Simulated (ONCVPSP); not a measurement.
# Pseudopotentials across the periodic table

Generated with ld1.x 7.5 (TM, RRKJ, ultrasoft, PAW), atompaw 4.2 or ONCVPSP 4.0.1. The cutoff is in Ry: for ld1.x and atompaw files where the sum of valence levels is converged to 10 mRy in a Bessel basis, for ONCV files where the hardest occupied wave has 1 mHa per electron of residual kinetic energy. The error is the largest all-electron minus pseudo excitation energy over each file’s own four to seven test configurations (ionisations up to +4, promotions, holes and added fractions of an electron), all of which were solved. The labels leave out finer settings (local radius, basis sizes, second energies), which also bear on the numbers. Spin-polarised tests are not counted. The rows are a selection from randomly drawn settings: files with unsolved tests, undetermined cutoffs or missed reference levels are left out.

A true bound ghost makes a file unfit for plane-wave use even where its test errors are small: the radial tests pick states by their node count and pass the ghost by.

| element | potential | cutoff (Ry) | largest error (meV) | bound ghosts |
| --- | --- | --- | --- | --- |
| B | ONCV, PBE, scalar-relativistic, rc 1.30/2.00/2.00 (spd), local smoothed, core correction yes, reference 2s2 2p1, qcut 5.7/4.8/5.7, projectors 1/1/3 | 24 | +125 | d |
| Mg | ONCV, LDA (Perdew-Wang 92), non-relativistic, rc 1.35/1.05/1.40 (spd), local smoothed, core correction yes, reference 2s2 2p6 3s2, qcut 9/10.6/8, projectors 3/3/2 | 103 | -1.9 | none |
| Ge | ONCV, PBE, fully relativistic, rc 1.75/1.90/2.00 (spd), local smoothed, core correction yes, reference 4s1 4p3, qcut 3.9/4.6/5.6, projectors 2/2/1 | 21 | +33 | none |
| Br | ONCV, PBEsol, scalar-relativistic, rc 1.45/1.60/0.65/1.65 (spdf), local smoothed, core correction yes, reference 3d10 4s2 4p5, qcut 4.6/5.5/23.2/6, projectors 2/1/2/3 | 446 | +27 | s, p |
| Te | ONCV, PBEsol, scalar-relativistic, rc 1.25/1.10/1.15 (spd), local smoothed, core correction yes, reference 4s2 4p6 4d10 5s2 5p3.75, qcut 10.7/14.5/14.1, projectors 2/2/2 | 148 | -5.0 | none |
| At | ONCV, BLYP, scalar-relativistic, rc 1.70/2.35/1.85 (spd), local smoothed, core correction yes, reference 5d10 6s2 6p5, qcut 3.2/3.5/9.7, projectors 2/2/2 | 60 | -100 | none |

**Question.** Fill in the row for Cd: ONCV, PBE, scalar-relativistic, rc 1.30/1.55/1.80 (spd), local smoothed, core correction no, reference 4s2 4p6 4d10 5s0.5, qcut 12.2/9.3/6.9, projectors 3/2/3.

**Answer.** cutoff 81 Ry, largest error +44 meV, bound ghosts: none.

**Question.** Fill in the row for Cl: ONCV, PW91, scalar-relativistic, rc 1.40/1.55 (sp), local smoothed, core correction yes, reference 3s2 3p5, qcut 5.5/5.8, projectors 2/1.

**Answer.** cutoff 32 Ry, largest error -7.8 meV, bound ghosts: none.

**Question.** Fill in the row for Mo: ONCV, PBE, scalar-relativistic, rc 2.75/1.65/1.45 (spd), local smoothed, core correction no, reference 4p6 4d5 5s1, qcut 1.9/9.2/6.2, projectors 3/2/2.

**Answer.** cutoff 57 Ry, largest error +50 meV, bound ghosts: none.

Time and hardware: 9 timed runs behind this took 2.3 to 6.1 s of wall time each (median 3.8 s), on one thread (processor not recorded).
